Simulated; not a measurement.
Consider the hydrogenolysis of the In–C bond: `[CH3][In]([SH])[SH]` + H₂ → `[SH][InH][SH]` + CH₄.

Gas-phase electronic energies from the program, PBE0-D4/def2-TZVP geometries. CBS: MP2 limit from def2 TZ/QZ plus the TZ coupled-cluster correction, frozen cores. This one scheme is used for every species. Functionals use def2-TZVPP. B3LYP here is the variant with VWN-RPA as its local correlation; programs differ in this. def2 core potentials past Kr. For In outer-core shells are correlated without core-valence functions, which leaves a few kJ/mol of doubt a bond. One conformer a species, not always the lowest.

`[CH3][In]([SH])[SH]`:

Z-matrix (Å, degrees):
```
C
In 1 2.137
H 1 1.089 2 110.1
H 1 1.090 2 109.5 3 -120.4
H 1 1.090 2 109.4 3 120.4
S 2 2.387 1 123.0 3 -0.9
S 2 2.391 1 124.3 3 179.1
H 6 1.343 2 93.9 1 180.0
H 7 1.343 2 93.9 1 -0.0
```

H₂:

```xyz
2

H     0.308    0.024    0.209
H    -0.308   -0.024   -0.209
```

`[SH][InH][SH]`:

Z-matrix (Å, degrees):
```
In
S 1 2.378
S 1 2.382 2 113.4
H 1 1.705 2 122.6 3 180.0
H 2 1.344 1 93.7 3 0.1
H 3 1.343 1 94.1 2 -179.9
```

CH₄:

Z-matrix (Å, degrees):
```
C
H 1 1.090
H 1 1.090 2 109.5
H 1 1.090 2 109.5 3 -120.0
H 1 1.090 2 109.5 3 120.0
```

```csv
level,ΔE (eV)
B3LYP,-0.51
MP2/CBS(def2),-0.27
```

(1) What does CCSD(T)/CBS give? (An estimate is asked.)

(2) What do rigid-rotor, harmonic-oscillator terms from PBE0-D4/def2-TZVP frequencies (298.15 K, 1 bar) make of the CCSD(T)/CBS value? (Estimate.)

Largest T1 diagnostic among the species: 0.014.

Answers

(1) Computed: -0.36 eV. The listed levels differ from it by -0.15, 0.09 eV.

(2) The program gave: ΔZPE = +0.14 eV, ΔH = -0.26 eV, ΔS = -6 J/(mol·K), ΔG = -0.25 eV. Modes under 50 cm⁻¹ make the entropy rough.

From r2SCAN to r2SCAN0 (25 % exact exchange), in def2-TZVPP and without D4, ΔE moves by −0.04 eV. Leaving LDA and LC-ωPBE aside and taking each functional with its dispersion term where it has one, the values, not all of them listed here, spread over 0.22 eV, from B97M-V to revPBE-D4.

CCSD(T)/CBS has its own doubt, a few kJ/mol and more with outer-core shells, so smaller differences from it don't rank the levels.

Wall-clock times of runs on species here (2 to 9 atoms): revPBE-D4/def2-TZVPP single point (4 runs), 0.1 to 2.8 s each; PBE0-D4/def2-TZVPP single point (4 runs), 0.05 to 3.8 s each; B97M-V/def2-TZVPP single point (4 runs), 0.15 to 10 s each; PBE0-D4/def2-TZVP vibrational analysis (4 runs), 0.15 s to 2.8 min each. They ran on 2 to 4 threads of AMD EPYC 7R13 or Intel Xeon Platinum 8375C (where recorded). Some hosts were shared, so the times are rough. The program was a development build.
